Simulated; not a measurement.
Values are calculated unless marked as measured or tabulated.
P, 15 electrons, occupied as [Ne] 3s1.5 3p3 4s0.5 (fractional occupations, a model configuration).

Code: a radial shooting solver on a logarithmic mesh with Libxc functionals. Model: scalar-relativistic Kohn-Sham, PBEsol, spin-unpolarised, spherical densities, point nucleus.

Energy parts (eV):
total: -9280.411
kinetic: 9307.765
electron-nucleus: -22108.007
Hartree: 4125.561
exchange-correlation: -605.730

Orbitals (lengths in bohr, moments of r in powers of bohr; r(90%) holds 90 % of the orbital's charge):
1s: occ. 2; eigenvalue (eV) -2084.015; r(90%) 0.185
2s: occ. 2; eigenvalue (eV) -177.2139; r(90%) 0.817
2p: occ. 6; eigenvalue (eV) -127.9770; r(90%) 0.812
3s: occ. 1.5; eigenvalue (eV) -16.6189; r(90%) 2.81
3p: occ. 3; eigenvalue (eV) -7.8485; r(90%) 3.51
4s: occ. 0.5; eigenvalue (eV) -1.3031; r(90%) 10.6

The highest occupied level is 4s at -1.303 eV. Summed over all electrons, <r^2> = 54.85 bohr^2, which gives a Langevin (diamagnetic) susceptibility term of -43.4 x 10^-6 cm^3/mol.

Timing: the calculation behind this needed 0.08 s on one thread (processor not recorded).
